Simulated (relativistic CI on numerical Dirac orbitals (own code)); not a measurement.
Calculated levels, Lr III

Computed by Dirac-Coulomb-Breit CI, separate exchange-only KLI orbitals for each configuration, model QED (radiative potential, 1s self-energy scaled to tabulated hydrogen-like ionisation energies), valence Slater integrals scaled by 0.85, P86 correlation energy added to each configuration (own radial code, finite nucleus).

Configuration list (outside the closed core [Rn]): 5f14.7s, 5f14.6d, 5f14.7p, 5f14.7d, 5f14.7f, 5f14.8s, 5f13.7s2, 5f13.7s.6d, 5f14.8p, 5f14.6f, 5f14.9s, 5f14.8d, 5f14.9p, 5f14.5g, 5f14.10s, 5f14.9d, 5f13.7s.5g, 5f13.7s.7p, 5f13.7s.8p, 5f13.7s.6f, 5f13.7s.8s. Double excitations out of closed p, d and f shells are left out; levels of such configurations are missing from the list, as are those of other unlisted configurations, and high levels can miss mixing partners.

The lowest level is 5f14.7s 2S_1/2, with 100 % of that term; Hund's rules for 5f14.7s give 2S with J = 1/2, in agreement.

```
No.  Configuration  Term     J   E (eV)    %  Landé g
  1        5f14.7s    2S   1/2   0.0000  100    2.002
  2        5f14.6d    2D   3/2   1.9736  100    0.799
  3        5f14.6d    2D   5/2   2.4884  100    1.200
  4        5f14.7p   2P°   1/2   4.7940   98    0.666
  5        5f14.7p   2P°   3/2   6.5952   99    1.334
  6     5f13.7s.6d   4P°   5/2   9.9936   85    1.561
  7     5f13.7s.6d   2P°   3/2  10.5083   41    1.373
  8     5f13.7s.6d   2H°   9/2  10.5701   61    0.938
  9     5f13.7s.6d   4H°  11/2  10.6940   64    1.126
 10       5f13.7s2   2F°   7/2  10.7028   95    1.145
 11        5f14.8s    2S   1/2  10.7790  100    2.002
 12     5f13.7s.6d   4D°   7/2  10.9023   53    1.313
 13     5f13.7s.6d   4F°   5/2  11.0591   30    1.124
 14     5f13.7s.6d   4H°  13/2  11.0883  100    1.231
 15     5f13.7s.6d   4F°   9/2  11.1848   55    1.242
 16     5f13.7s.6d   2G°   7/2  11.2665   41    0.993
 17     5f13.7s.6d   2D°   3/2  11.4123   64    0.945
 18     5f13.7s.6d   2F°   5/2  11.6287   47    1.037
 19     5f13.7s.6d   2P°   1/2  11.7050   44    1.132
 20     5f13.7s.6d   4F°   9/2  11.7534   36    1.186
 21     5f13.7s.6d   2F°   7/2  11.7653   30    1.150
 22     5f13.7s.6d   4G°  11/2  11.7835   78    1.232
 23        5f14.7d    2D   3/2  11.8437  100    0.799
 24        5f14.7d    2D   5/2  12.0345  100    1.200
 25     5f13.7s.6d   2P°   3/2  12.0840   53    1.385
 26     5f13.7s.6d   2H°  11/2  12.2189   88    1.107
 27        5f14.8p   2P°   1/2  12.5119   92    0.728
 28     5f13.7s.6d   2D°   5/2  12.5446   76    1.126
 29     5f13.7s.6d   2F°   7/2  12.8022   80    1.111
 30     5f13.7s.6d   2G°   9/2  12.9088   84    1.090
 31     5f13.7s.6d   4H°   7/2  13.0298   82    0.710
 32        5f14.8p   2P°   3/2  13.1345   92    1.342
 33        5f14.6f   2F°   5/2  13.1969   89    0.861
 34        5f14.6f   2F°   7/2  13.2194   98    1.143
 35     5f13.7s.6d   4H°   9/2  13.2880   54    0.973
 36       5f13.7s2   2F°   5/2  13.3011   79    0.884
 37     5f13.7s.6d   4P°   1/2  13.3513   65    1.884
 38     5f13.7s.6d   4F°   3/2  13.4401   51    0.691
 39     5f13.7s.6d   2D°   5/2  13.4617   47    1.140
 40     5f13.7s.6d   4G°   5/2  13.8584   68    0.712
 41     5f13.7s.6d   4D°   3/2  13.8616   54    1.015
 42     5f13.7s.6d   2H°  11/2  13.8846   59    1.121
 43     5f13.7s.6d   4D°   1/2  13.9322   63    0.243
 44     5f13.7s.6d   2F°   7/2  13.9664   43    1.061
 45     5f13.7s.6d   4F°   5/2  14.1151   43    1.049
```

Energies count from the lowest computed level; ° marks odd parity.

The mean weight of the leading LS term, summed over parents, in these 45 levels is 71 %, and that of the leading jj configuration (from the same eigenvectors) 88 %, so jj coupling describes them better and the LS labels are nominal.

For a near-neutral ion this model can misplace configurations by up to about 10,000 cm⁻¹ (more where the count of f electrons changes) and terms by 10 to 25 % of their spread. Rates follow the energies as ν³ (E1, M1) or ν⁵ (E2), so they and the lifetimes can be off by large factors. The fine structure of a lone outer electron comes out too small, for d and f at times inverted, and misplaced configurations move strength between like terms.

LS names give the leading component of a level, which can be under half, so a name can repeat, a term be missing and a line seem to break the LS rules.

Cost: the calculation behind this took 3.9 s of wall time on one thread of Intel Xeon 6975P-C (Granite Rapids). The host was shared with other jobs.
